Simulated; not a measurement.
C6HNO5W⁺, that is W(NCH)(CO)5 with one electron fewer. The state is a doublet with charge 1. Geometry r2SCAN-D4/def2-SVP, that of the neutral singlet.

Cartesian coordinates in Å:
```
W 0.072 -0.078 -0.301
N -0.414 0.449 1.734
C -0.675 0.732 2.830
H -0.917 0.995 3.847
C 0.525 -0.571 -2.204
O 0.785 -0.854 -3.295
C 0.678 1.865 -0.673
O 1.020 2.940 -0.902
C -0.529 -2.026 0.048
O -0.857 -3.116 0.219
C -1.848 0.408 -0.897
O -2.912 0.672 -1.250
C 1.997 -0.568 0.273
O 3.074 -0.847 0.571
```

In the def2 sets W takes a core potential; there is no spin–orbit coupling.

(1) Estimate the α-spin orbital energies around the gap (eV) with PBE-D4/def2-TZVP, r2SCAN-D4/def2-TZVP, PBE0-D4/def2-TZVP.

Results:

(1) 
| orbital | PBE-D4/def2-TZVP | r2SCAN-D4/def2-TZVP | PBE0-D4/def2-TZVP |
| --- | --- | --- | --- |
| HOMO−5 | -14.94 | -15.35 | -16.57 |
| HOMO−4 | -14.41 | -14.87 | -16.08 |
| HOMO−3 | -14.36 | -14.82 | -16.02 |
| HOMO−2 | -11.08 | -11.34 | -12.05 |
| HOMO−1 | -10.93 | -11.13 | -11.84 |
| HOMO | -10.70 | -10.88 | -11.57 |
| LUMO | -7.42 | -7.33 | -6.56 |
| LUMO+1 | -7.07 | -6.94 | -6.14 |
| LUMO+2 | -6.99 | -6.86 | -6.07 |
| LUMO+3 | -6.63 | -6.47 | -5.59 |
| LUMO+4 | -6.62 | -6.46 | -5.59 |
| LUMO+5 | -6.55 | -6.36 | -5.51 |
| β HOMO | -10.49 | -10.61 | -11.29 |
| β LUMO | -10.35 | -10.19 | -9.35 |

Wall time of the runs with 14 atoms in the input: PBE-D4/def2-TZVP single point, 13 s; r2SCAN-D4/def2-TZVP single point, 26 s; PBE0-D4/def2-TZVP single point, 73 s. They ran on 6 threads of Intel Xeon 6975P-C. Launch command: `dft run in.yaml --threads 6 --pin off --events-out ev --progress --plain --max-ram 7833MiB`. This isn't a like-for-like benchmark. The hosts were shared, and the program was a development build.
